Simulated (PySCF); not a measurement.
FHOSi, neutral, multiplicity 1. Atoms are numbered in the order given.

```xyz
4

Si     0.6093    -0.0381     0.0000
F     -0.4964    -1.2328     0.0000
O     -0.3443     1.3003     0.0000
H     -1.3072     1.2255     0.0000
```
Charge 0, spin multiplicity 1.

Coordinates come from a B3LYP-D3(BJ)/def2-TZVP optimisation. Other conformers were not sampled.

These are r2SCAN/def2-TZVPD (PySCF) values and carry that method's errors.

Mulliken values depend strongly on the basis, most of all with diffuse functions as here. Atomic charges (e):

```
atom    IAO  meta-Löwdin  Mulliken
----  -----  -----------  --------
Si1    0.91   (withheld)      0.38
F2    -0.53   (withheld)     -0.29
O3    -0.75   (withheld)     -0.40
H4     0.36   (withheld)      0.30
```

Fill in the missing entries. (An estimate is asked for; the answer gives what the named calculation found.)


- Si1, meta-Löwdin: 0.85
- F2, meta-Löwdin: -0.50
- O3, meta-Löwdin: -0.70
- H4, meta-Löwdin: 0.35
